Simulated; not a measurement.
Basis-set extrapolation for CH9FSi3 (`C[SiH2][SiH2][SiH2]F`) (PBE0-D4/def2-TZVP geometry, frozen core). Multiplicity 1, RHF reference.

|  | def2-TZVPP | def2-QZVPP |
| --- | --- | --- |
| HF | -1009.506086 | -1009.539818 |
| MP2 correlation | -0.803991 | -0.867832 |
| CCSD(T) correlation | -0.904874 | not run |

Energies in hartree. Use E(X) = E(∞) + A·exp(−7.88·√X) for Hartree–Fock and E(X) = E(∞) + B·X^(−2.97) for correlation, with X = 3 and 4, and add CCSD(T) minus MP2 of the smaller set to the MP2 limit.

**Question.** What is the CCSD(T) energy at the basis-set limit?

**Answer.** HF limit: -1009.539818 + (-0.033732) × 0.13774 = -1009.54446. MP2 limit: -0.867832 + (-0.063841) × 0.74074 = -0.91512. Higher-order term: -0.904874 − (-0.803991) = -0.10088. Total: -1010.56046 hartree, 4.07 eV below CCSD(T)/def2-TZVPP.

Wall-clock times of runs on this molecule (14 atoms): PBE0-D4/def2-TZVPP single point, 2.1 s; PBE0-D4/def2-TZVP relaxation, 36 s. They ran on one NVIDIA H100 GPU, with 2 threads of AMD EPYC 7R13. The hosts and some GPUs were shared, and the program was a development build.
